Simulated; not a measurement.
Final energies of Nb(O)Cl2 ([O]=[Nb]([Cl])[Cl]) in kcal/mol relative to the state "doublet", each level at its own relaxed geometry (unnamed code in def2-TZVP with def2 ECPs; the program runs unrestricted). These are local relaxations, not a global search.

The multiplicity alone is fixed; the levels may sit in different spatial states of the open shells.

The structure taken as zero, at PBE0/def2-TZVP with def2 ECPs:

```xyz
4

Nb     0.0686    -0.0115    -0.0083
O      1.5517    -0.7061    -0.3787
Cl    -0.7142    -0.4544     2.1028
Cl    -0.9061     1.1720    -1.7158
```
Charge 0, spin multiplicity 2.

Some of these ends are very flat (a mode under 20 cm⁻¹), so their symmetry is not resolved and earns no star.

```json
[
 {"state": "quartet", "ends at PBE0 as": "bonds of the start, trigonal planar (C2v)", "PBE": "82.7", "r2SCAN": "80.3", "B3LYP (VWN5)": "78.8", "PBE0": "77.8"},
 {"state": "doublet", "ends at PBE0 as": "bonds of the start, trigonal planar (C2v)", "PBE": "0.0", "r2SCAN": "0.0", "B3LYP (VWN5)": "0.0", "PBE0": "0.0"}
]
```

Spin–orbit coupling is left out, which matters for heavy atoms.
